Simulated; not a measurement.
Consider the ligand exchange at the Si–C bond: `C=C[SiH](O)O` + `N[SiH](O)Cl` → `O[SiH](O)N[SiH](O)Cl` + ethylene.

Calculated with an electronic-structure code (gas phase, PBE0-D4/def2-TZVP geometries, no zero-point term in ΔE). CCSD(T)/CBS adds triple-zeta CCSD(T) − MP2 to the extrapolated MP2 energy (def2 sets, frozen cores). This one scheme is used for every species. Functionals use def2-TZVPP. B3LYP here is the variant with VWN-RPA as its local correlation; programs differ in this. Each species was taken in one conformer, which may not be the lowest.

```csv
level,ΔE (kJ/mol)
PBE-D4,-71.6
PBE,-67.1
B3LYP,-72.8
HF/def2-TZVPP,-79.2
SCS-MP2/def2-TZVPP,-78.1
CCSD(T)/def2-TZVPP,-79.3
MP2/def2-QZVPP,-78.6
SCS-MP2/def2-QZVPP,-77.8
```

Task: What does CCSD(T)/CBS give? (An estimate is asked.)

Result: Computed: -78.5 kJ/mol. The listed levels differ from it by 6.9, 11.4, 5.7, -0.7, 0.4, -0.8, -0.1, 0.7 kJ/mol.

Largest T1 diagnostic among the species: 0.012.

From PBE to PBE0 (25 % exact exchange), in def2-TZVPP and without D4, ΔE moves by −3.9 kJ/mol. The D4 term adds −7.1 kJ/mol with B3LYP and −4.2 kJ/mol with PBE0; it sums over pairs of atoms, weighted by their polarisabilities, and B3LYP, whose exchange is more repulsive, gets the larger term.

CCSD(T)/CBS has its own doubt, a few kJ/mol and more with outer-core shells, so smaller differences from it don't rank the levels.

Wall times of runs on species here (6 to 13 atoms): PBE0-D4/def2-TZVPP single point (4 runs), 0.5 to 4.1 s each on 2 to 4 threads, plus one NVIDIA H100 GPU for one of the runs; PBE0-D4/def2-TZVP vibrational analysis (3 runs), 12 s to 2.2 min each on 2 to 4 threads. They ran on AMD EPYC 7R13 or Arm Neoverse V2 (where recorded). Some hosts and some GPUs were shared with other jobs. The program was a development build.
